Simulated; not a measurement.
Program: an electronic-structure code. Geometries: PBE0-D4/def2-TZVP. ΔE: electronic, gas phase. CBS: MP2 limit from def2 TZ/QZ plus the TZ coupled-cluster correction, frozen cores. DFT in def2-TZVPP. B3LYP here is the variant with VWN-RPA as its local correlation; programs differ in this. Elements past krypton have def2 core potentials. For Se, Sn outer-core shells are correlated without core-valence functions, which leaves a few kJ/mol of doubt a bond. Scalar relativity is left out up to krypton. Each species was taken in one conformer, which may not be the lowest.

Reaction (redistribution): `[CH3][SnH2][SeH]` + `CCBB[SiH3]` → `CCB[SeH]` + `[CH3][SnH2][BH][SiH3]`

```csv
level,ΔE (kJ/mol),difference from CCSD(T)/CBS
r2SCAN-D4,9.7,10.9
PBE0-D4,7.0,8.2
B3LYP-D4,10.5,11.7
ωB97X-V,7.1,8.3
ωB97M-V,6.7,7.9
PBE,8.7,9.9
PBE0,8.8,10.0
HF/def2-TZVPP,16.8,18.0
HF/CBS(def2),18.7,19.9
MP2/CBS(def2),-2.3,-1.1
CCSD(T)/CBS,-1.2,0
```

Largest T1 diagnostic among the species: 0.013.

In def2-TZVPP, CCSD(T) changes the Hartree–Fock value by −25.7 kJ/mol (the triples alone add −3.2 kJ/mol) and MP2 changes it by −26.8 kJ/mol. The D4 term adds −3.4 kJ/mol with B3LYP and −1.8 kJ/mol with PBE0; it sums over pairs of atoms, weighted by their polarisabilities, and B3LYP, whose exchange is more repulsive, gets the larger term.

CCSD(T)/CBS has its own doubt, a few kJ/mol and more with outer-core shells, so smaller differences from it don't rank the levels.

Wall times of runs on species here (9 to 15 atoms): PBE0-D4/def2-TZVPP single point (4 runs), 2.9 to 3.8 s each; B97M-V/def2-TZVPP single point, 8 s; wB97M-V/def2-TZVPP single point (4 runs), 11 to 15 s each; CCSD(T)/def2-TZVPP single point (4 runs), 94 s to 12 min each. They ran on 4 threads of Arm Neoverse V1 or Arm Neoverse V2 (where recorded). Some hosts were shared with other jobs. The program was a development build.
